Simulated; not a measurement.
Species: Ni IV. Configuration: [Ne] 3s2 3p5.75 3d7 4p0.25 (fractional occupations, a model configuration).

Method: scalar-relativistic Kohn-Sham, SCAN, spin-polarised, spherical densities, finite nucleus; open shells are filled with parallel spins first; meta-GGA in the generalised Kohn-Sham scheme; Fermi nuclear charge, rms radius 3.7757 fm; computed with a radial shooting solver on a logarithmic mesh with Libxc functionals.

Energy parts (hartree):
total: -1517.88771
kinetic: 1539.11647
electron-nucleus: -3604.63052
Hartree: 610.14670
exchange-correlation: -62.52035

Orbitals (lengths in bohr, moments of r in powers of bohr):
orbital	occ.	eigenvalue (hartree)	<r^2>
1s up	1	-304.3989	0.003938
1s down	1	-304.3913	0.003938
2s up	1	-38.11921	0.07067
2s down	1	-38.01999	0.07040
2p up	3	-32.95065	0.05696
2p down	3	-32.87205	0.05670
3s up	1	-5.86726	0.6156
3s down	1	-5.66875	0.6225
3p up	3	-4.33826	0.6835
3p down	2.75	-4.14148	0.6953
3d up	5	-1.90340	0.9503
3d down	2	-1.71352	1.019
4p up	0.25	-0.96049	6.685

The highest occupied level is 4p up at -26.136 eV. The spin density at the nucleus is -0.739 e/bohr^3 (1s -0.258, 2s -2.830, 3s 2.349). The electron density at the nucleus is 1.976e+04 e/bohr^3 (large components only). Summed over all electrons, <r^2> = 14.15 bohr^2, which gives a Langevin (diamagnetic) susceptibility term of -11.2 x 10^-6 cm^3/mol. Spin moment in Bohr magnetons: 3.5.

Empty levels of this run are not shown, since the potential may be unsettled where no density lies.

The calculation behind this took 0.23 s (wall time) on one thread (processor not recorded).
